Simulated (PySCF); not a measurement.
PySCF input:

```python
from pyscf import gto, scf, dft

mol = gto.M(
    atom='''
    C    -0.01202512    0.01427588   -0.50049704
    N     0.01768870   -0.02099952    0.73622056
    H     0.86542630    0.31503146   -1.08858367
    H    -0.91709646   -0.25369010   -1.06197802
    ''',
    basis='def2-tzvpd',
    charge=1,
    spin=0,
    verbose=4,
)

mf = dft.RKS(mol, xc='m062x').density_fit(auxbasis='def2-universal-jkfit')
mf.grids.level = 4
mf.conv_tol = 1e-9
mf.max_cycle = 100
mf.max_memory = 1500
mf.kernel()
if not mf.converged:
    mf = mf.newton()
    mf.kernel(mf.make_rdm1())
mf.analyze()
```

Which total energy does the run end on?

-93.57979 Eh (M06-2X/def2-TZVPD).

This state (charge 1, singlet) is run at the relaxed geometry of the species with charge 0 and multiplicity 2.
